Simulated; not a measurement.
Born–Oppenheimer molecular dynamics of CH₅Cl₂FOSi (11 atoms, charge 0, multiplicity 1). It starts from a rough guess of a transition structure, not a stationary point.

Level of theory: UKS LDA/STO-3G.

```
ensemble                      : NVE (velocity Verlet)
time step                     : 0.5 fs
steps asked                   : 150
starting velocities drawn for : 100 K
seed                          : 425010
```

First frame:

```xyz
11
Properties=species:S:1:pos:R:3
Si -0.072 0.418 1.382
O 0.606 -0.012 -0.520
C -0.259 -0.187 -1.605
Cl -1.194 1.992 0.725
Cl 1.459 1.248 2.342
H -1.076 -0.458 1.937
H 1.020 -1.022 0.133
F 0.955 -1.301 1.302
H -0.911 -1.055 -1.467
H -0.876 0.705 -1.724
H 0.347 -0.327 -2.504
```

(1) What does the run give?

(2) What happens to the structure?

(3) How do temperature and energy run in time?

## Answers

(1) The run went to its last step.

```json
{
  "steps done": "150",
  "time covered": "75 fs",
  "mean temperature over the second half": "501 K",
  "spread of the potential energy over the second half": "14.9 meV per atom",
  "mean potential energy of the second half above the start": "-42.5 meV per atom"
}
```

The conserved energy stayed within 0.2 meV per atom of its start (net change -0.13 meV per atom), so the integration is sound. The kinetic energy rose, since the run started high on the potential surface and went downhill. A run of 0.075 ps of so small a system gives no equilibrium averages. The orbitals were unrestricted but ended closed-shell. Limits of this set-up: minimal basis.

(2) The planned step would form Si1–F8, O2–H7 and break Si1–O2, H7–F8. These pairs go: Si1–F8 2.00 → 1.72 Å, O2–H7 1.27 → 1.14 Å, Si1–O2 2.06 → 1.77 Å, H7–F8 1.20 → 1.24 Å. In the last frame they stand neither as before nor as after the step (other bonds may differ from the relaxed reactants and products). These pairs come and go: their bonding changes 13 times, last at 70 of 75 fs, so the outcome isn't settled. It ends as one piece, CH5Cl2FOSi. Pairs count as bonded within 1.25 times the sum of covalent radii (0.12 Å more for H–H). This is one draw of velocities; another would differ in detail.

(3) 
| time (fs) | T (K) | potential energy less start (eV) | conserved less start (meV/atom) |
| --- | --- | --- | --- |
| 0 | 100 | 0.000 | 0.00 |
| 2.5 | 195 | -0.111 | -0.06 |
| 5 | 452 | -0.410 | -0.09 |
| 7.5 | 720 | -0.723 | -0.15 |
| 10 | 866 | -0.892 | -0.12 |
| 12.5 | 900 | -0.933 | -0.18 |
| 15 | 722 | -0.725 | -0.07 |
| 17.5 | 586 | -0.566 | -0.10 |
| 20 | 489 | -0.454 | -0.09 |
| 22.5 | 442 | -0.399 | -0.11 |
| 25 | 416 | -0.369 | -0.08 |
| 27.5 | 474 | -0.436 | -0.11 |
| 30 | 570 | -0.547 | -0.05 |
| 32.5 | 814 | -0.832 | -0.16 |
| 35 | 911 | -0.945 | -0.17 |
| 37.5 | 778 | -0.790 | -0.12 |
| 40 | 557 | -0.532 | -0.09 |
| 42.5 | 351 | -0.293 | -0.08 |
| 45 | 221 | -0.141 | -0.03 |
| 47.5 | 278 | -0.207 | -0.07 |
| 50 | 430 | -0.384 | -0.09 |
| 52.5 | 601 | -0.584 | -0.13 |
| 55 | 666 | -0.660 | -0.13 |
| 57.5 | 623 | -0.609 | -0.09 |
| 60 | 618 | -0.604 | -0.12 |
| 62.5 | 605 | -0.589 | -0.14 |
| 65 | 507 | -0.475 | -0.10 |
| 67.5 | 414 | -0.366 | -0.07 |
| 70 | 428 | -0.383 | -0.12 |
| 72.5 | 470 | -0.431 | -0.05 |
| 75 | 672 | -0.667 | -0.13 |

The run took 7.3 min on 1 thread of Arm Neoverse V1, on a shared host, peak memory 0.11 GiB.
